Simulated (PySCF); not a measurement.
# Ra (radium, neutral) across methods

[Rn] 6d2, high-spin 3F determinant (an excited configuration). Computed with PySCF 2.14 in aug-cc-pVTZ-X2C (10s9p7d4f, 100 functions), with the spin-free X2C one-electron Hamiltonian (Gaussian nucleus).

```tsv
method	E (hartree)	mean ε 6p α (eV)	mean ε 6p β (eV)	mean ε 6d α (eV)	Σ⟨r²⟩ (bohr²)	⟨S²⟩
LDA	-24964.06	-16.124	-15.783	-1.458	109.6	2.001
r2SCAN	-24978.38	-16.314	-15.950	-1.459	108.4	2.003
PBE	-24978.70	-15.942	-15.563	-1.470	110.2	2.001
UHF	-24971.60084	-21.383	-20.668	-2.949	114.0	2.006
PBE0	-24978.27	-17.460	-16.984	-1.911	109.0	2.002
```

Spin-orbit coupling, absent here, splits the open shell strongly.
